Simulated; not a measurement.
All-electron atom: Pr in [Xe] 4f3 6s2 (the NIST ground configuration). Method: non-relativistic Kohn-Sham, LDA (Slater exchange, Perdew-Wang correlation), spin-polarised, spherical densities, point nucleus; open shells are filled with parallel spins first (spin-orbit coupling, left out, can overturn this in heavy ions); relativity is left out, which matters for an element this heavy; computed with a radial shooting solver on a logarithmic mesh with Libxc functionals.

Radial electron density D(r) = 4 pi r^2 rho(r):

r (bohr)  D(r) (e/bohr)   spin D(r)
0.001349          2.837  0.00000337
0.001843          4.996  0.00000593
0.002518          8.611   0.0000102
0.00344           14.42   0.0000170
0.0047            23.20   0.0000271
0.006421          35.38   0.0000407
0.008772          50.19   0.0000558
0.01198           64.66   0.0000670
0.01624           73.60   0.0000656
0.02219           73.60   0.0000414
0.03031           67.84  -0.0000240
0.04141           69.41   -0.000233
0.05657           86.03   -0.000972
0.07729           99.95    -0.00260
0.1056            89.02   -0.000927
0.1442            75.96      0.0307
0.1971            85.64       0.179
0.2671            74.66       0.592
0.3649            38.82        1.42
0.4985            35.50        2.41
0.681             35.88        2.83
0.9303            18.12        2.37
1.271             9.500        1.49
1.736             6.498       0.647
2.372             2.679       0.178
3.241            0.9219      0.0439
4.392            0.5763     0.00781
6                0.2753    -0.00463
8.197           0.05688    -0.00245
11.2           0.004026   -0.000286

D(r) has 4 maxima, at r = 0.0189, 0.0792, 0.213, 0.590 bohr, and minima at 0.0347, 0.144, 0.432 bohr, inside which lie 1.99, 11.41, 29.17 electrons.

Time and hardware: the calculation behind this took 0.2 s of wall time on one thread of Arm Neoverse V2. The host was shared with other jobs.
